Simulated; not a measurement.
Reactions of B2H8SiSn, SMILES `B[B]([SiH3])[SnH3]`.

Program: an electronic-structure code. Geometries: PBE0-D4/def2-TZVP. ΔE: electronic, gas phase. CCSD(T)/CBS is the MP2 limit (def2-TZVPP, def2-QZVPP) plus CCSD(T) − MP2 in def2-TZVPP, frozen cores. This one scheme is used for every species, atoms too. Functionals use def2-TZVPP. Open shells (•) are unrestricted, without spin–orbit coupling. Spin–orbit coupling would lower the free atoms: a little for B, Si; strongly for Sn. Elements past krypton have def2 core potentials. For Sn outer-core shells are correlated without core-valence functions, so the limit isn't a true one: a few kJ/mol of doubt a bond, and 10 to 20 or more in all where bonds break to atoms. One conformer a species, not always the lowest.

```csv
reaction,CCSD(T)/CBS(def2) (eV)
`B[B]([SiH3])[SnH3]` + CH₄ → `C[B]([SiH3])[SnH3]` + BH₃,0.46
`B[B]([SiH3])[SnH3]` + `[AlH2][SH]` → `[AlH2][S][SnH3]` + `BB[SiH3]`,?
`B[B]([SiH3])[SnH3]` + `[SiH3]S` → `[SiH3][S][SnH3]` + `BB[SiH3]`,-0.41
`B[B]([SiH3])[SnH3]` + NH₃ → `BB(N)[SiH3]` + `[SnH4]`,?
`B[B]([SiH3])[SnH3]` + `FCS` → `FC[S][SnH3]` + `BB[SiH3]`,-0.30
`B[B]([SiH3])[SnH3]` + `CC[SiH3]` → `C[CH]([SiH3])[SnH3]` + `BB[SiH3]`,0.44
`B[B]([SiH3])[SnH3]` → 2 B• + 8 H• + Si• + Sn•,35.39
`B[B]([SiH3])[SnH3]` + `C[SiH2]O` → `C[SiH](O)[SnH3]` + `BB[SiH3]`,0.12
`B[B]([SiH3])[SnH3]` + H₂S → `BB([SiH3])S` + `[SnH4]`,?
`B[B]([SiH3])[SnH3]` + H₂ → `BB[SiH3]` + `[SnH4]`,0.15
```

Question: Fill in the missing values. (Best estimate.)

Answer: the program gave: `B[B]([SiH3])[SnH3]` + `[AlH2][SH]` → `[AlH2][S][SnH3]` + `BB[SiH3]`: -0.41 eV; `B[B]([SiH3])[SnH3]` + NH₃ → `BB(N)[SiH3]` + `[SnH4]`: -0.87 eV; `B[B]([SiH3])[SnH3]` + H₂S → `BB([SiH3])S` + `[SnH4]`: -0.64 eV.

Largest T1 diagnostic: 0.016, for `B[B]([SiH3])[SnH3]`.

Wall times of runs on species here (2 to 14 atoms): PBE0-D4/def2-TZVPP single point (21 runs), 0.05 to 4.8 s each on 2 to 4 threads, plus one NVIDIA H100 GPU for one of the runs; PBE0-D4/def2-TZVP vibrational analysis (17 runs), 0.15 s to 4 min each on 2 to 4 threads. They ran on various AMD EPYC, Arm Neoverse and Intel Xeon processors (where recorded). Some hosts and some GPUs were shared, so the times are rough. The program was a development build.
